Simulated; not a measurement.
```yaml
crystal:
  periodic: [false, false, false]
  atoms:
    - {symbol: Mn, position_ang: [-1.105565, 0.604109, 0.163827]}
    - {symbol: Mn, position_ang: [1.172724, -0.263362, -0.281371]}
    - {symbol: O, position_ang: [-2.115745, 0.017013, 1.137304]}
    - {symbol: O, position_ang: [1.937632, -1.183369, -0.061686]}
    - {symbol: O, position_ang: [-0.348924, -0.404227, -1.355475]}
    - {symbol: O, position_ang: [0.519350, 1.091962, 0.538609]}
basis:
  gaussian: {orbitals: 6-31G}
total_charge: 2
hamiltonian: {xc: {name: PBE}, dispersion: d3bj}
scf: {omitted_lower_state_checks: [starts]}
relax: {f_tol: 0.001, max_steps: 3}
output: {forces: true}
```

```sh
$ dft run in.yaml --threads 4 --pin off --events-out ev --progress --plain --max-ram 4787MiB
```

Shortened log:

```
Functional definition: PBE
1054 factors; their error is unknown
mean field evaluation 1: about -70697.7636 eV, gradient 2.1e2 eV
mean field evaluation 2: about -69438.4455 eV, gradient 6.9e2 eV
mean field evaluation 4: about -70392.6240 eV, gradient 4.1e2 eV
mean field evaluation 8: about -70771.6027 eV, gradient 1.4e0 eV
mean field -70771.54890445 eV, -2600.8064515597 hartree, gradient 9.0e-5 eV, S^2 0.000000; 0 other end points of the search recorded, 0 dependent functions left out
reference -70771.54899696 eV, -2600.8064549596 hartree; 40, 40 occupied and 54, 54 virtual orbitals, 1054 factors
relax step   1: F+E_penalty+E_count = -70771.70400642 eV  Δ(F+E_penalty+E_count) = +0.000e0 eV  max|allowed force component| = 3.401e1 eV/Å  Δτ_max = 0.0000 Å  (65 SCF iters, accepted)
1054 factors; their error is unknown
mean field evaluation 16: about -70776.8858 eV, gradient 1.1e-1 eV
mean field -70776.81019521 eV, -2600.9998004290 hartree, gradient 1.6e-5 eV, S^2 0.000000; 0 other end points of the search recorded, 0 dependent functions left out
reference -70776.81028696 eV, -2600.9998038007 hartree; 40, 40 occupied and 54, 54 virtual orbitals, 1054 factors
relax step   2: F+E_penalty+E_count = -70776.96367525 eV  Δ(F+E_penalty+E_count) = -5.260e0 eV  max|allowed force component| = 9.144e0 eV/Å  Δτ_max = 0.1470 Å  (46 SCF iters, accepted)
1054 factors; their error is unknown
mean field -70777.69080429 eV, -2601.0321622156 hartree, gradient 7.4e-6 eV, S^2 0.000000; 0 other end points of the search recorded, 0 dependent functions left out
reference -70777.69089303 eV, -2601.0321654770 hartree; 40, 40 occupied and 54, 54 virtual orbitals, 1054 factors
relax step   3: F+E_penalty+E_count = -70777.84587901 eV  Δ(F+E_penalty+E_count) = -8.822e-1 eV  max|allowed force component| = 2.659e0 eV/Å  Δτ_max = 0.1952 Å  (47 SCF iters, accepted)
Error: geometry relaxation did not converge after 3 steps: max|allowed force component| = 2.66e0 eV/Å (threshold 1.0e-3). Raise `relax.max_steps` over both its present limit and 3, loosen `relax.f_tol`, or start from a geometry closer to equilibrium. Where this run's directory can be resumed (`checkpoint.write`), a resume goes on for up to `relax.max_steps` more
```

(1) What is wrong with this run?

Answers

(1) The relaxation is allowed too few steps for its threshold. The SCF steps converged, but the relaxation ran out of steps.

A run of the calculation behind this (6 atoms in its input) lasted 4.1 s of wall time on 4 threads of Arm Neoverse V2. The host was shared, and the program was a development build.
